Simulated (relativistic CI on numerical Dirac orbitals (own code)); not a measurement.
Slater and spin-orbit integrals, Mt⁸⁴⁺

Calculated at this level of theory: Dirac-Coulomb-Breit CI, separate exchange-only KLI orbitals for each configuration, model QED (radiative potential, 1s self-energy scaled to tabulated hydrogen-like ionisation energies), unscaled Slater integrals (own radial code, finite nucleus).

Slater integrals F^k, G^k are unscaled and averaged over j, outside the closed core [Ne]; ζ comes from projecting the Hamiltonian with its Breit term on Σ l·s of the shell.

- 3s²3p⁶3d⁷: F^2(3d,3d) = 956530, F^4(3d,3d) = 617300, ζ(3d) = 1.3859e+06 cm⁻¹; <r>(3d) = 0.1064, <r^2>(3d) = 0.01314 (bohr units).
- 3s²3p⁵3d⁸: ζ(3p) = 1.2803e+07, F^2(3d,3d) = 955920, F^4(3d,3d) = 616880, F^2(3p,3d) = 841490, G^1(3p,3d) = 903480, G^3(3p,3d) = 597160, ζ(3d) = 1.3801e+06 cm⁻¹; <r>(3p) = 0.1145, <r^2>(3p) = 0.01542, <r>(3d) = 0.1065, <r^2>(3d) = 0.01315 (bohr units).
- 3s²3p⁴3d⁹: F^2(3p,3p) = 820620, ζ(3p) = 1.2805e+07, F^2(3p,3d) = 841220, G^1(3p,3d) = 903550, G^3(3p,3d) = 597100, ζ(3d) = 1.3743e+06 cm⁻¹; <r>(3p) = 0.1145, <r^2>(3p) = 0.01543, <r>(3d) = 0.1065, <r^2>(3d) = 0.01317 (bohr units).

(1) Give the Racah parameters of the d shell in 3s²3p⁶3d⁷.

Averages of the first 10 configurations, taken without configuration mixing, which lowers the lowest level and can move excited configurations by several eV; other configurations of the list can lie among them:

```tsv
Configuration	Parity	States	Average energy above the lowest level (eV)
3s²3p⁶3d⁷	even	120	536.0
3s²3p⁵3d⁸	odd	270	2192.5
3s²3p⁴3d⁹	even	150	3862.7
3s3p⁶3d⁸	even	90	4225.8
3p⁶3d⁹	even	10	7934.6
3s3p⁵3d⁹	odd	120	5879.4
3s²3p⁶3d⁶4s	even	420	4721.7
3s²3p⁶3d⁶4p	odd	1260	5498.3
3s²3p⁴3d⁸4s	even	1350	8021.5
3s²3p⁶3d⁶4d	even	2100	6140.1
```

## Answers

(1) B = F²/49 − 5F⁴/441 = 12522 cm⁻¹ and C = 35F⁴/441 = 48992 cm⁻¹.

The calculation behind this needed 2.5 s of wall time on one thread (processor not recorded).
